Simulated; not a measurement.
A set of 12 reactions (ligand exchange), with CCSD(T)/CBS values in kJ/mol:

```
                                                                     reaction      ΔE
               `O=[CH][Ga]([F])[GeH3]` + NH₃ → `[NH2][Ga]([F])[GeH3]` + `C=O`   -75.0
    `C[B]([GaH2])BF` + `[NH2][GeH2][OH]` → `[NH2][GeH2][O]BF` + `C[BH][GaH2]`  -178.4
       `C[SiH](Cl)[SiH2]F` + `F[SiH](F)S` → `F[SiH2]S[SiH](F)F` + `C[SiH2]Cl`   -81.4
                     `[GaH2][GaH][GeH3]` + HCl → `[Cl][GaH][GeH3]` + `[GaH3]`   -83.4
        `[CH3][Ti]([CH3])([OH])[OH]` + H–F → `[CH3][Ti]([OH])([OH])[F]` + CH₄  -209.9
`O[SiH2][GaH][Br]` + `[NH2][GaH][OH]` → `[NH2][GaH][O][SiH2]O` + `[GaH2][Br]`  -122.2
                 `C=[C]([SiH3])[GaH2]` + `CBN` → `CB[NH][GaH2]` + `C=C[SiH3]`   -36.4
              `F[SiH](S)[O][GeH3]` + `CC#CO` → `CC#C[O][GeH3]` + `O[SiH](F)S`    -1.0
                      `C[CH](F)[GaH2]` + `NB1CS1` → `[GaH2][NH]B1CS1` + `CCF`   -95.8
      `[OH][Zr]([F])([F])[Cl]` + `N=C=O` → `O=C=[N][Zr]([OH])([F])[Cl]` + H–F    37.8
                        `C/C=C\[SiH2]Cl` + `N=CO` → `O/C=N/[SiH2]Cl` + `C=CC`   -60.5
      `O[SiH2][GeH2][OH]` + `N[SiH](O)O` → `O[SiH2]N[SiH](O)O` + `[OH][GeH3]`   -78.3
```

Program: an electronic-structure code. Geometries: PBE0-D4/def2-TZVP. ΔE: electronic, gas phase. CCSD(T)/CBS adds triple-zeta CCSD(T) − MP2 to the extrapolated MP2 energy (def2 sets, frozen cores). This one scheme is used for every species. Double bonds are as drawn, so ΔE can hold a change between cis and trans. DFT in def2-TZVPP. B3LYP here is the variant with VWN-RPA as its local correlation; programs differ in this. def2 core potentials past Kr. For Br, Ga, Ge, Ti, Zr outer-core shells are correlated without core-valence functions, which leaves a few kJ/mol of doubt a bond. Scalar relativity is left out up to krypton. Each species was taken in one conformer, which may not be the lowest.

Give the mean, mean absolute and largest difference (level minus CCSD(T)/CBS, kJ/mol) for: r2SCAN-D4, PBE0-D4, B3LYP-D4, ωB97X-V, B2PLYP, r2SCAN, B3LYP, SCS-MP2/def2-TZVPP, CCSD/def2-TZVPP, CCSD(T)/def2-TZVPP, HF/def2-QZVPP, SCS-MP2/def2-QZVPP, MP2/CBS(def2), CCSD/CBS(def2). (An estimate is asked.)

The calculation gave: 
| level | mean | mean absolute | largest |
| --- | --- | --- | --- |
| r2SCAN-D4 | 0.0 | 5.6 | -23.1 |
| PBE0-D4 | 4.7 | 6.5 | 11.6 |
| B3LYP-D4 | 0.8 | 4.6 | -16.8 |
| ωB97X-V | -0.5 | 5.3 | -18.7 |
| B2PLYP | -2.5 | 5.1 | -19.8 |
| r2SCAN | 0.0 | 6.2 | -24.5 |
| B3LYP | 1.0 | 7.7 | -23.7 |
| SCS-MP2/def2-TZVPP | -5.8 | 5.8 | -10.7 |
| CCSD/def2-TZVPP | -2.5 | 3.1 | -7.3 |
| CCSD(T)/def2-TZVPP | -1.9 | 2.6 | -7.1 |
| HF/def2-QZVPP | -11.9 | 13.3 | -28.8 |
| SCS-MP2/def2-QZVPP | -5.0 | 5.0 | -10.4 |
| MP2/CBS(def2) | -3.6 | 4.4 | -9.4 |
| CCSD/CBS(def2) | -0.5 | 1.0 | -1.8 |

The largest T1 diagnostic in the set is 0.022, for `[CH3][Ti]([OH])([OH])[F]` (customary mark 0.02).

CCSD(T)/CBS is a level of theory with its own doubt, and the functionals carry their triple-zeta basis error, so these figures describe this set and don't rank the functionals.

Wall-clock times of runs on species here (2 to 13 atoms): PBE0-D4/def2-TZVPP single point (47 runs), 0.15 to 7 s each on 2 to 4 threads, plus one NVIDIA H100 GPU for one of the runs; r2SCAN-D4/def2-TZVPP single point (47 runs), 0.5 to 10 s each on 2 to 4 threads, plus one NVIDIA H100 GPU for one of the runs; wB97X-V/def2-TZVPP single point (47 runs), 0.4 to 17 s each on 2 to 4 threads, plus one NVIDIA H100 GPU for one of the runs; MP2/def2-QZVPP single point (36 runs), 6.5 to 36 s each on 2 to 4 threads, plus one NVIDIA H100 GPU for 3 of the runs; PBE0-D4/def2-TZVP relaxation (47 runs), 0.65 s to 2.1 min each on 2 to 4 threads, plus one NVIDIA H100 GPU for 3 of the runs; PBE0-D4/def2-TZVP vibrational analysis (44 runs), 1.2 s to 4.5 min each on 2 to 4 threads, plus one NVIDIA H100 GPU for 3 of the runs. They ran on various AMD EPYC, Arm Neoverse and Intel Xeon processors (where recorded). Some hosts and some GPUs were shared with other jobs. The program was a development build.
